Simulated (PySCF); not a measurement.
Geometries of 3 isomers of C4H5F3, from PySCF 2.14.0, PBE0-D3(BJ)/def2-SVP geometry optimisation, gas phase. One conformer each, no zero-point energy, no frequencies.

Question: Which isomer lies lowest at this level?
A.
```xyz
12
angstrom
F      1.213   -0.212    1.532
C      1.319   -0.501    0.227
F      2.388    0.153   -0.240
F      1.586   -1.809    0.129
C      0.083   -0.138   -0.527
C     -1.256   -0.276    0.131
C     -0.691    1.083   -0.138
H      0.167   -0.385   -1.589
H     -1.275   -0.621    1.168
H     -2.081   -0.638   -0.487
H     -0.327    1.657    0.718
H     -1.119    1.685   -0.943
```
B.
```xyz
12
angstrom
C      1.350   -0.613    0.705
C      0.731    0.648    0.233
F      1.483    1.732    0.441
C     -0.458    0.811   -0.356
F     -0.833    2.034   -0.754
C     -1.487   -0.227   -0.676
F     -1.549   -1.217    0.271
H      1.556   -0.549    1.785
H      0.696   -1.472    0.527
H      2.314   -0.768    0.195
H     -1.303   -0.703   -1.656
H     -2.459    0.291   -0.725
```
C.
```xyz
12
angstrom
C      1.296    0.550   -0.524
C      0.329   -0.320    0.212
F      0.935   -1.287    0.949
C     -1.019   -0.713   -0.382
C     -0.938    0.210    0.779
F     -1.343   -0.209    1.976
F     -1.235    1.505    0.609
H      2.000    1.011    0.183
H      0.768    1.350   -1.059
H      1.866   -0.048   -1.251
H     -1.294   -0.307   -1.358
H     -1.355   -1.729   -0.160
```

Answer: A. That is `FC(F)(F)C1CC1`, 22.0 kcal/mol below the next.

```
          SMILES                         atoms numbered as above      E (Eh)  relative (kcal/mol)  relative (kJ/mol)  dipole (D)
   FC(F)(F)C1CC1  [F:1][C:2]([F:3])([F:4])[CH:5]1[CH2:6][CH2:7]1  -454.15461                  0.0                0.0        2.32
C[C@]1(F)CC1(F)F  [CH3:1][C@:2]1([F:3])[CH2:4][C:5]1([F:6])[F:7]  -454.11955                 22.0               92.0        2.24
  C/C(F)=C(/F)CF  [CH3:1]/[C:2]([F:3])=[C:4](/[F:5])[CH2:6][F:7]  -454.11463                 25.1              105.0        1.75
```

As drawn, the lowest has a three-membered ring and two fluorines on one carbon, which the highest lacks; the highest has a C=C bond outside aromatic rings, which the lowest lacks.

Cost: 3 timed runs behind this (PBE0-D3(BJ)/def2-SVP geometry optimisation; inputs of 12 atoms) took 35 to 66 s of wall time each, on one thread of Arm Neoverse V1 (where recorded). Some hosts were shared with other jobs, which can slow a run.
